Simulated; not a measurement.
Results at the PBE0-D4/def2-TZVP geometry: LUMO energy (PBE0/def2-TZVPP) -0.17 eV; HOMO–LUMO gap (PBE0/def2-TZVPP) 7.22 eV; size of the dipole moment (ωB97M-V/def2-TZVPP) 1.32 D.

Each molecule was computed in one conformer, which needn't be the lowest.

Question: Which molecule gave them?
A. `C=COBC`
B. `OC[SiH2][TeH]`
C. `BC1(O)CC1`
D. `FB1N=CS1`

Answer: A. The others give `OC[SiH2][TeH]`: -0.58, 5.88, 1.56; `BC1(O)CC1`: 0.53, 7.87, 1.11; `FB1N=CS1`: -2.21, 5.41, 1.63.

Wall-clock time of a run on species here: PBE0-D4/def2-TZVP vibrational analysis, 92 s. It ran on 2 threads of Arm Neoverse V1. Shared host; development build.
